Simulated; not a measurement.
A set of 12 reactions (hydrogenolysis), with CCSD(T)/CBS values in kJ/mol:

| reaction | ΔE |
| --- | --- |
| `[SiH3]O[SiH2]O[SiH3]` + H₂ → `[SiH3]O[SiH3]` + `O[SiH3]` | 113.8 |
| `CNB(S)C=O` + H₂ → `CNBS` + `C=O` | -9.5 |
| `O[Si]1(F)C[SiH2]1` + H₂ → `O[SiH]1C[SiH2]1` + H–F | 137.6 |
| `C[Si](C)(F)I` + H₂ → `C[SiH](C)I` + H–F | 123.4 |
| `[NH2][GaH][SeH]` + H₂ → `[GaH2][SeH]` + NH₃ | 27.1 |
| `C[Se]B[SiH3]` + H₂ → `B[Se]C` + SiH₄ | -26.6 |
| `C#C[Si](F)(F)F` + H₂ → `F[SiH](F)F` + `C#C` | 17.8 |
| `C=C[SiH](F)[GeH3]` + H₂ → `F[SiH2][GeH3]` + `C=C` | -9.7 |
| `N[Si](F)(F)Cl` + H₂ → `F[SiH](F)Cl` + NH₃ | 51.3 |
| `O[SiH](O)O[Si](F)(F)F` + H₂ → `O[SiH](O)O[SiH](F)F` + H–F | 128.9 |
| `F[SiH2]P[SiH3]` + H₂ → `F[SiH2]P` + SiH₄ | 8.2 |
| `BOC[SiH2]C` + H₂ → `BOC[SiH3]` + CH₄ | -22.6 |

Computed with an electronic-structure code on PBE0-D4/def2-TZVP structures; ΔE is electronic, products minus reactants. CBS: MP2 limit from def2 TZ/QZ plus the TZ coupled-cluster correction, frozen cores. This one scheme is used for every species. DFT in def2-TZVPP. B3LYP here is the variant with VWN-RPA as its local correlation; programs differ in this. def2 core potentials past Kr. For Ga, Ge, I, Se outer-core shells are correlated without core-valence functions, which leaves a few kJ/mol of doubt a bond. Scalar relativity is left out up to krypton. Each species was taken in one conformer, which may not be the lowest. Close contacts that the SMILES don't draw, and that count in the energies: H···Si 1.63 Å in `O[SiH]1C[SiH2]1`.

Give the mean, mean absolute and largest difference (level minus CCSD(T)/CBS, kJ/mol) for: PBE-D4, r2SCAN-D4, PBE0-D4, ωB97X-V, ωB97M-V, r2SCAN, PBE0, B3LYP, HF/def2-TZVPP, MP2/def2-TZVPP, SCS-MP2/def2-TZVPP, CCSD(T)/def2-TZVPP, HF/CBS(def2), MP2/CBS(def2). (Best estimate.)

Computed: 
```json
{"level": "PBE-D4", "mean": "0.1", "mean absolute": "6.6", "largest": "11.1"}
{"level": "r2SCAN-D4", "mean": "5.3", "mean absolute": "5.8", "largest": "12.3"}
{"level": "PBE0-D4", "mean": "-2.1", "mean absolute": "4.0", "largest": "-9.7"}
{"level": "ωB97X-V", "mean": "-1.6", "mean absolute": "4.1", "largest": "11.4"}
{"level": "ωB97M-V", "mean": "-1.5", "mean absolute": "3.2", "largest": "-7.4"}
{"level": "r2SCAN", "mean": "3.8", "mean absolute": "5.0", "largest": "12.3"}
{"level": "PBE0", "mean": "-6.7", "mean absolute": "6.7", "largest": "-16.2"}
{"level": "B3LYP", "mean": "-8.5", "mean absolute": "9.4", "largest": "-16.9"}
{"level": "HF/def2-TZVPP", "mean": "-15.9", "mean absolute": "19.4", "largest": "-35.9"}
{"level": "MP2/def2-TZVPP", "mean": "2.9", "mean absolute": "3.2", "largest": "5.4"}
{"level": "SCS-MP2/def2-TZVPP", "mean": "-1.8", "mean absolute": "3.2", "largest": "-8.8"}
{"level": "CCSD(T)/def2-TZVPP", "mean": "-2.4", "mean absolute": "2.4", "largest": "-5.6"}
{"level": "HF/CBS(def2)", "mean": "-15.3", "mean absolute": "19.6", "largest": "-36.4"}
{"level": "MP2/CBS(def2)", "mean": "5.3", "mean absolute": "5.3", "largest": "8.3"}
```

The largest T1 diagnostic in the set is 0.015, for `C=O` (customary mark 0.02).

CCSD(T)/CBS is a level of theory with its own doubt, and the functionals carry their triple-zeta basis error, so these figures describe this set and don't rank the functionals.

Wall times of runs on species here (2 to 14 atoms): PBE-D4/def2-TZVPP single point (33 runs), 0.1 to 4.5 s each on 2 to 4 threads, plus one NVIDIA H100 GPU for 3 of the runs; r2SCAN-D4/def2-TZVPP single point (33 runs), 0.2 to 9 s each on 2 to 4 threads, plus one NVIDIA H100 GPU for 3 of the runs; wB97X-V/def2-TZVPP single point (33 runs), 0.15 to 51 s each on 2 to 4 threads, plus one NVIDIA H100 GPU for 3 of the runs; wB97M-V/def2-TZVPP single point (33 runs), 0.15 to 74 s each on 2 to 4 threads, plus one NVIDIA H100 GPU for 3 of the runs; PBE0-D4/def2-TZVP relaxation (33 runs), 0.15 s to 2.1 min each on 2 to 4 threads, plus one NVIDIA H100 GPU for 4 of the runs; PBE0-D4/def2-TZVP vibrational analysis (29 runs), 0.15 s to 4.2 min each on 2 to 4 threads, plus one NVIDIA H100 GPU for 3 of the runs. They ran on various AMD EPYC, Arm Neoverse and Intel Xeon processors (where recorded). Some hosts and some GPUs were shared with other jobs. The program was a development build.
